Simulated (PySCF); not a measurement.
# Structure from NMR data

The spectra below were simulated for a compound C5H12OSi.

¹H NMR (500 MHz, computed): δ 9.96 (d, 1H), 3.73 (d, 3H), 1.97 (m, 1H), 1.23 (d, 3H), 1.07 (m, 3H), 0.96 (m, 1H).

¹³C{¹H} NMR (computed): δ 209.8 (CH), 53.7 (CH), 17.3 (CH), 16.2 (CH3), 15.2 (CH3).

Computational details: shielding tensors at PBE0/pcSseg-1 (GIAO), GFN2-xTB structure, in PySCF 2.14 (rapidly exchanging positions averaged, one computed conformer, no solvent, non-relativistic).

Shifts are taken against calculated references (same method and geometry level): ¹H and ¹³C vs TMS.

Q: Which of these isomers gave the spectra?
A. C=CO[SiH2]C(C)C
B. CC[C@H]1C[Si@H](O)C1
C. C[C@@H]([SiH3])[C@@H](C)C=O

A: C. 

Rings plus π bonds: 1 (no ring in the answer). 5 carbon signals for 5 carbons: no two carbons are equivalent. Carbon types of the structure: 3 × CH, 2 × CH3, leaving 3 H on heteroatoms. δC 209.8: aldehyde carbonyl carbon; low-lying n→π* states of the double bond to the heteroatom give a large paramagnetic term (-272 ppm). δC 53.7: sp3 CH α to a carbonyl; the adjacent C=O deshields it moderately. δC 16.2, 15.2: methyl carbon; saturated and bonded to C and H only. δH 9.96: hydrogen on an aldehyde carbonyl carbon; deshielded by the polar, anisotropic C=O bond. δH 1.97: hydrogen on an sp3 CH α to a carbonyl; α to C=O.

The others: C=CO[SiH2]C(C)C would give 4 carbon signals, not 5; CC[C@H]1C[Si@H](O)C1 would give 4 carbon signals, not 5.

Shifts are as computed. Against solution values, carbons near 30 ppm lie about +3 ppm off and those near 130 ppm about +5 ppm. Of 1309 compounds with measured shifts, 239 miss one by over three times the rms of a fit or turn the order of signals round; such compounds aren't used in these exercises. Multiplicities follow the n + 1 count of equivalent neighbours, as no J values were calculated; m marks all less simple cases, F and P coupling included.

Time and hardware: 3 timed runs behind this (PBE0/pcSseg-1 NMR shielding; inputs of 19 atoms) needed 51 to 65 s of wall time each, on one thread of Arm Neoverse N1 or Arm Neoverse V1. The hosts were shared with other jobs.
